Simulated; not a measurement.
Reaction (ligand exchange at a Zn–O bond): `C[O][ZnH]` + `[OH][GeH3]` → `[ZnH][O][GeH3]` + CH₃OH

Computed with an electronic-structure code on PBE0-D4/def2-TZVP structures; ΔE is electronic, products minus reactants. CCSD(T)/CBS is the MP2 limit (def2-TZVPP, def2-QZVPP) plus CCSD(T) − MP2 in def2-TZVPP, frozen cores. This one scheme is used for every species. DFT in def2-TZVPP. For Ge outer-core shells are correlated without core-valence functions, which leaves a few kJ/mol of doubt a bond. Scalar relativity is left out up to krypton.

| level | ΔE (kJ/mol) |
| --- | --- |
| revPBE-D4 | -17.3 |
| BLYP-D4 | -18.0 |
| r2SCAN0-D4 | -23.3 |
| CCSD/def2-TZVPP | -25.5 |

Task: What does CCSD(T)/CBS give? (Estimate.)

Result: the program gave: -25.3 kJ/mol. The listed levels differ from it by 8.0, 7.3, 2.0, -0.2 kJ/mol.

Largest T1 diagnostic among the species: 0.017.

At CCSD(T), def2-SVP lies −6.6 kJ/mol from the extrapolated value and def2-TZVPP −0.2 kJ/mol. From PBE to PBE0 (25 % exact exchange), in def2-TZVPP and without D4, ΔE moves by −3.4 kJ/mol. Leaving LDA and LC-ωPBE aside and taking each functional with its dispersion term where it has one, the values, not all of them listed here, spread over 7.7 kJ/mol, from BHLYP-D4 to revPBE-D4.

Wall times of runs on species here (6 atoms): CCSD(T)/def2-SVP single point (2 runs), 0.45 to 0.55 s each; CCSD(T)/def2-QZVPP single point (2 runs), 29 to 87 s each. They ran on 2 to 4 threads of Intel Xeon 6975P-C (where recorded). Some hosts were shared, and the program was a development build.
